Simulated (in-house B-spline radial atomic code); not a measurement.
Whole-atom quantities along the 30-electron series, configuration [Ar] 3d10 4s2. Computed with a radial B-spline atomic code at the basis-set limit: non-relativistic Hartree-Fock, average of the configuration, point nuclei.

This level leaves out relativity, spin-orbit splitting included, which matters for heavy ions.

```
  ion   Z  E/Z² (Eh)  Σ<r²> (bohr²)  n(0)/Z³ (bohr⁻³)  Lamb diamagnetic shielding (ppm)  repulsion over attraction
Ac59+  89    -2.6344        0.77379           0.72283                           8953.01                   0.070296
Th60+  90    -2.6388        0.75333            0.7231                           9061.75                    0.06957
Pa61+  91    -2.6432        0.73367           0.72337                           9170.49                   0.068858
 U62+  92    -2.6474        0.71478           0.72363                           9279.22                    0.06816
Np63+  93    -2.6516        0.69661           0.72389                           9387.96                   0.067476
Pu64+  94    -2.6557        0.67913           0.72414                            9496.7                   0.066806
Am65+  95    -2.6597         0.6623           0.72439                           9605.44                   0.066148
Cm66+  96    -2.6636         0.6461           0.72463                           9714.17                   0.065503
Bk67+  97    -2.6675        0.63048           0.72487                           9822.91                   0.064871
```

(1) With what power of Z does the column «Σ<r²> (bohr²)» change over this range?

Answers

(1) A fit of the logarithm of its size against log Z from Z = 89 to 97 has slope -2.38. Unscreened non-relativistic hydrogenic orbitals would give -2.

Run times: 9 timed runs behind this needed 0.03 to 0.06 s of wall time each (median 0.04 s), on one thread (processor not recorded).
